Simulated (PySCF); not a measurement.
Computed with B3LYP-D3(BJ)/def2-TZVP // B3LYP-D3(BJ)/def2-SVP in PySCF. All species are isolated molecules in the gas phase. One relaxed conformer stands for a flexible species; it need not be the lowest. B3LYP has the VWN-RPA correlation part, as in Gaussian. Delta-SCF ions had no search for a lower state. 

Reference species (SMILES): `Br[Si](Br)(Br)Br` (neutral, multiplicity 1).

- HOMO = -8.43 eV
- vertical ionisation energy (Delta-SCF) = 10.34 eV

Changed species: `CC[Si](Br)(CC)CC` (3 of 4 Br replaced by C2H5; the reference has 0 of 4 Br replaced by C2H5).

Predict the effect on the HOMO and vertical ionisation energy (Delta-SCF).

the HOMO rises by 0.95 eV, to -7.48 eV; the vertical ionisation energy (Delta-SCF) falls by 0.97 eV, to 9.37 eV.
